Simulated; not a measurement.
sodium chloride (ClNa), singlet, at a GFN2-xTB geometry (such geometries of metal compounds can be far from the true shape); PBE0/6-31G** in the program.

A correct input:

The program was given this input:
Input:
```yaml
crystal:
  periodic: [false, false, false]
  atoms:
    - {symbol: Na, position_ang: [-0.00000000, -0.00000000, -1.36328114]}
    - {symbol: Cl, position_ang: [0.00000000, 0.00000000, 0.88212309]}
basis:
  gaussian:
    orbitals: 6-31G__.json
hamiltonian:
  xc: pbe0
```
The basis file holds 6-31G** in the JSON format of the Basis Set Exchange.

It converges to -622.27580 Eh.

Edit:
```diff
   xc: pbe0
+magnetization: {spin_polarized: true, initial_magnetization: 1}
```

Problem. What does the program do after this edit?

Solution. initial_magnetization was given the multiplicity, not the unpaired electrons. The program stops before any SCF cycle: `Error: a molecule whose nuclei and cores have a total charge of 28 cannot have a net charge of 0 together with 1 unpaired electrons`.

Edit:
```diff
 crystal:
-  periodic: [false, false, false]
   atoms:
```

Problem. What happens when this is run?

Solution. periodic was left out. The program stops before any SCF cycle: `Error: YAML parse error: error: line 2 column 3: crystal: missing field 'lattice' (a structure is typed as 'lattice' and 'atoms', a molecule's as 'atoms' in Å alone, or read from a run's directory, 'checkpoint')`.

Edit:
```diff
   xc: pbe0
+kpoints:
+  mp_grid: {grid: [1, 1, 1]}
```

Problem. What happens when this is run?

Solution. A plane-wave key was typed in a Gaussian-basis run. The program stops before any SCF cycle: `Error: invalid value for 'basis.gaussian': such a run doesn't read kpoints; remove what it names`.
